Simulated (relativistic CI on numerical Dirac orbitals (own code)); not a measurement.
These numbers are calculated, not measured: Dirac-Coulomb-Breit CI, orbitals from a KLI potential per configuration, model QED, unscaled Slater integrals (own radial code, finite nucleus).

CI space (outside the closed core [Ne]): 3s2 3p6 3d8, 3s2 3p5 3d9, 3s2 3p4 3d10, 3s 3p6 3d9, 3p6 3d10, 3s 3p5 3d10, 3s2 3p6 3d7 4s, 3s2 3p6 3d7 4p, 3s2 3p4 3d9 4s, 3s2 3p6 3d7 4d, 3s2 3p5 3d8 4s, 3s2 3p6 3d7 4f, 3s2 3p4 3d9 4p, 3s2 3p4 3d9 4d, 3s2 3p6 3d6 4s2, 3s2 3p5 3d8 4p, 3s 3p5 3d9 4s, 3s2 3p6 3d6 4s 4p, 3s2 3p5 3d8 4d, 3s 3p5 3d9 4p, 3s2 3p6 3d7 5s, 3s2 3p6 3d6 4s 4d, 3s2 3p5 3d8 4f, 3s2 3p6 3d6 4p2, 3s 3p6 3d8 4s, 3s2 3p5 3d7 4s2, 3s 3p5 3d9 4d, 3s2 3p6 3d7 5p, 3s2 3p6 3d6 4p 4d, 3s2 3p6 3d7 5d, 3p6 3d9 4s, 3s2 3p5 3d7 4s 4p, 3s2 3p6 3d7 5f, 3s 3p6 3d8 4p, 3s2 3p6 3d7 5g, 3p6 3d9 4p. Levels of other configurations are missing.

At this charge energies of transitions that change n are usually good to better than 1 %, and those within a shell (Δn = 0) to a few per cent.

Outline of the computed level scheme of Md LXXVI. Lowest level of each configuration: 3s2 3p6 3d8 3F_4 at 0.00 eV; 3s2 3p5 3d9 3F°_4 at 849.81 eV; 3s2 3p4 3d10 3P_2 at 1747.28 eV; 3s 3p6 3d9 3D_3 at 2809.11 eV; 3s2 3p6 3d7 4s 5F_5 at 3416.45 eV; 3s2 3p6 3d7 4p 3F°_4 at 3583.13 eV; 3s 3p5 3d10 3P°_2 at 3662.66 eV.

Some strong electric-dipole decays among the lowest 45 levels: 3s2 3p4 3d10 1D_2 → 3s2 3p5 3d9 3F°_3 (7.4e+13 s⁻¹); 3s 3p5 3d10 1P°_1 → 3s2 3p4 3d10 3P_2 (7.0e+13 s⁻¹); 3s2 3p5 3d9 3D°_1 → 3s2 3p6 3d8 3F_2 (6.4e+13 s⁻¹); 3s 3p6 3d9 3D_3 → 3s2 3p5 3d9 3F°_4 (5.3e+13 s⁻¹); 3s2 3p5 3d9 3F°_3 → 3s2 3p6 3d8 1G_4 (5.2e+13 s⁻¹); 3s 3p5 3d10 3P°_2 → 3s2 3p4 3d10 3P_2 (4.1e+13 s⁻¹); 3s 3p6 3d9 3D_2 → 3s2 3p5 3d9 3F°_3 (3.9e+13 s⁻¹); 3s2 3p5 3d9 3F°_2 → 3s2 3p6 3d8 3F_2 (3.6e+13 s⁻¹).

LS names give the leading component of a level, which can be under half, so a name can repeat, a term be missing and a line seem to break the LS rules.

Run time: the run behind this took 6.8 s of wall time on one thread (processor not recorded).
